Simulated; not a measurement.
Reaction (substitution at a C–C bond): `C=CC(=C)O` + `[GaH2][SeH]` → `C=C(O)[Se][GaH2]` + ethylene

Gas-phase electronic energies from the program, PBE0-D4/def2-TZVP geometries. CCSD(T)/CBS is the MP2 limit (def2-TZVPP, def2-QZVPP) plus CCSD(T) − MP2 in def2-TZVPP, frozen cores. This one scheme is used for every species. DFT in def2-TZVPP. For Ga, Se outer-core shells are correlated without core-valence functions, which leaves a few kJ/mol of doubt a bond. Scalar relativity is left out up to krypton. One conformer a species, not always the lowest. Close contacts that the SMILES don't draw, and that count in the energies: Ga···O 2.18 Å in `C=C(O)[Se][GaH2]`.

```json
{"level": "B2PLYP", "ΔE (kJ/mol)": "46.5"}
{"level": "PBE0", "ΔE (kJ/mol)": "52.7"}
```

(1) What does CCSD(T)/CBS give? (An estimate is asked.)

Largest T1 diagnostic among the species: 0.012.

## Answers

(1) Computed: +40.0 kJ/mol. The listed levels differ from it by 6.5, 12.7 kJ/mol.

In def2-TZVPP, CCSD(T) changes the Hartree–Fock value by −21.0 kJ/mol (the triples alone add −2.6 kJ/mol) and MP2 changes it by −25.0 kJ/mol. The D4 term adds −8.2 kJ/mol with B3LYP and −4.2 kJ/mol with PBE0; it sums over pairs of atoms, weighted by their polarisabilities, and B3LYP, whose exchange is more repulsive, gets the larger term.

B3LYP here is the variant with VWN-RPA as its local correlation; programs differ in this.

CCSD(T)/CBS has its own doubt, a few kJ/mol and more with outer-core shells, so smaller differences from it don't rank the levels.

Wall-clock times of runs on species here (5 to 11 atoms): PBE0-D4/def2-TZVPP single point (4 runs), 0.5 to 8.5 s each; PBE0-D4/def2-TZVP vibrational analysis (2 runs), 12 to 51 s each. They ran on 2 threads of AMD EPYC 7R13 (where recorded). Some hosts were shared, so the times are rough. The program was a development build.
